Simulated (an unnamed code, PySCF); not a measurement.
Reaction 4 R1 + R2 → 4 P1 + P2, each structure at its B3LYP-D3(BJ)/def2-SVP stationary point, reached from a drawn start (curvature not checked).
P1: CH4 (SMILES C), charge 0, multiplicity 1.
R1, H2 (SMILES [H][H]) (charge 0, multiplicity 1):
```xyz
2

H      0.0000     0.0000     0.3804
H      0.0000     0.0000    -0.3804
```
P2: SiH4 (SMILES [SiH4]), charge 0, multiplicity 1.
R2: C4H12Si (SMILES C[Si](C)(C)C), charge 0, multiplicity 1.

P less R. No zero-point or thermal terms.

Correlated levels freeze the cores. CBS(a, b) extrapolates the correlation energy as X⁻³ and adds the Hartree–Fock energy of set b.

Programs: unnamed code (Gaussian orbitals); PySCF for the D3/D4 terms. No computed number here is a measurement.

Question: One of these levels gives -0.860 eV for the reaction energy. Which?
(A) BLYP/def2-TZVPP
(B) MP2/CBS(cc-pV(T+d)Z, cc-pV(Q+d)Z)
(C) BLYP-D3(BJ)/def2-TZVPP
(D) r2SCAN-D4/def2-TZVPP

Answer: B, MP2/CBS(cc-pV(T+d)Z, cc-pV(Q+d)Z). The others give -1.559 (BLYP/def2-TZVPP), -1.128 (BLYP-D3(BJ)/def2-TZVPP), -1.032 (r2SCAN-D4/def2-TZVPP)

The unnamed code is a first-principles code.
